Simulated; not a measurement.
Cost and result for the atomization energy of `O=[N+]([O-])c1ccccc1` (14 atoms, 14 bonds).

Z-matrix (Å, degrees):
```
N
O 1 1.212
C 1 1.467 2 117.5
O 1 1.212 2 125.0 3 -180.0
C 3 1.384 1 118.8 2 179.7
C 3 1.384 1 118.8 2 -0.3
C 5 1.384 3 118.5 1 -180.0
H 5 1.081 3 119.5 1 0.0
C 6 1.384 3 118.5 1 -180.0
H 6 1.081 3 119.5 1 0.0
C 7 1.388 5 120.1 3 -0.0
H 7 1.083 5 119.7 3 180.0
H 9 1.083 6 119.7 3 180.0
H 11 1.084 7 119.8 5 -180.0
```

Total charge 0; spin multiplicity 1. All single points use the PBE0-D4/def2-TZVP geometry. It is one conformer, not always the lowest. Program: an electronic-structure code. All runs use 2 threads of an AMD EPYC 7R13 on a shared host and a share of an NVIDIA H100 80 GB. Times are those of one run each, without the atoms' runs, and a repeat can differ threefold. Electronic energies, without spin–orbit coupling; frozen cores. CCSD(T)/CBS adds CCSD(T) − MP2 in def2-TZVPP to the MP2 limit, and its time is that of the two runs behind it. T1 = 0.016; the RHF reference is unstable towards UHF.

CCSD(T)/CBS is a level of theory with its own doubt, some kJ/mol a heavy atom from the limit and from the frozen cores, so smaller differences don't rank the functionals.

```tsv
level	functions	wall time	atomization (kJ/mol)	difference from CCSD(T)/CBS	per bond
LDA (SPW92)/def2-TZVPP	349	6 s	7795.6	1319.6	94.3
ωB97X-V/def2-TZVPP	349	7.5 s	6521.0	45.0	3.2
BHLYP-D4/def2-TZVPP	349	8 s	6186.4	-289.6	-20.7
PBE-D4/def2-TZVPP (with forces)	349	9 s	6884.7	408.7	29.2
B2PLYP/def2-TZVPP	349	9.5 s	6464.4	-11.6	-0.8
CAM-B3LYP-D4/def2-TZVPP	349	10 s	6540.0	64.0	4.6
ωB97M-V/def2-TZVPP (with forces)	349	10 s	6526.0	50.0	3.6
r2SCAN-D4/def2-TZVPP (with forces)	349	11 s	6587.5	111.5	8.0
r2SCANh-D4/def2-TZVPP	349	11 s	6508.1	32.1	2.3
CCSD(T)/def2-SVP	151	18 s	6190.0	-286.0	-20.4
CCSD(T)/def2-TZVPP	349	19 s	6286.2	-189.8	-13.6
MP2/def2-QZVPP	663	19 s	6663.5	187.5	13.4
CCSD(T)/CBS(def2)	–	37 s	6476.0	0.0	0.0
```

Leaving LDA and LC-ωPBE aside and taking each functional with its dispersion term where it has one, the values spread over 698.3 kJ/mol, from BHLYP-D4 to PBE-D4. LDA lies +949.4 kJ/mol from PBE without D4, its usual overbinding. From r2SCAN to r2SCAN0 (25 % exact exchange), in def2-TZVPP and without D4, the atomization energy moves by −195.9 kJ/mol: exact exchange takes away binding that semilocal exchange gives to molecules. In def2-TZVPP, CCSD(T) changes the Hartree–Fock value by +1938.8 kJ/mol (the triples alone add +177.5 kJ/mol) and MP2 by +2204.2 kJ/mol; breaking electron pairs costs correlation energy, which Hartree–Fock lacks.
